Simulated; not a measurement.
Stepwise reaction of `[CH3][In]([F])[F]` with methanol, as a gas-phase model of exchange steps in deposition or etching. ΔE in kJ/mol.

Computed with an electronic-structure code on PBE0-D4/def2-TZVP structures; ΔE is electronic, products minus reactants. CBS: MP2 limit from def2 TZ/QZ plus the TZ coupled-cluster correction, frozen cores. This one scheme is used for every species. DFT in def2-TZVPP. B3LYP here is the variant with VWN-RPA as its local correlation; programs differ in this. Elements past krypton have def2 core potentials. For In outer-core shells are correlated without core-valence functions, which leaves a few kJ/mol of doubt a bond. Each species was taken in one conformer, which may not be the lowest.

```json
{"step": "1", "reaction": "`[CH3][In]([F])[F]` + CH₃OH → `C[O][In]([CH3])[F]` + H–F", "PBE-D4": "35.4", "B3LYP-D4": "37.5", "ωB97M-V": "38.3", "CCSD(T)/CBS": "27.9"}
```

Problem. Give the row of step 2, `C[O][In]([CH3])[F]` + CH₃OH → `C[O][In]([CH3])[O]C` + H–F. (An estimate is asked.)

Solution. The calculation gave: 
| step | reaction | PBE-D4 | B3LYP-D4 | ωB97M-V | CCSD(T)/CBS |
| --- | --- | --- | --- | --- | --- |
| 2 | `C[O][In]([CH3])[F]` + CH₃OH → `C[O][In]([CH3])[O]C` + H–F | 49.2 | 49.8 | 51.7 | 42.2 |

Problem. By hand: ΔE of the 2 steps together at CCSD(T)/CBS.

Solution. (27.9) + (42.2) = 70.1 kJ/mol, or 35.0 kJ/mol a step.

In ΔE each step is higher than the one before. All are uphill at CCSD(T)/CBS. PBE-D4 differs from CCSD(T)/CBS by 7.0 to 7.5 kJ/mol a step. Isolated molecules leave out the surface, adducts and barriers. Largest T1 diagnostic: 0.016.

Wall-clock times of runs on species here (2 to 15 atoms): PBE-D4/def2-TZVPP single point (5 runs), 0.2 to 3 s each on 2 to 4 threads, plus one NVIDIA H100 GPU for one of the runs; PBE0-D4/def2-TZVP vibrational analysis (5 runs), 1.2 s to 5.5 min each on 2 to 4 threads, plus one NVIDIA H100 GPU for one of the runs. They ran on various AMD EPYC and Arm Neoverse processors (where recorded). Some hosts and some GPUs were shared with other jobs. The program was a development build.
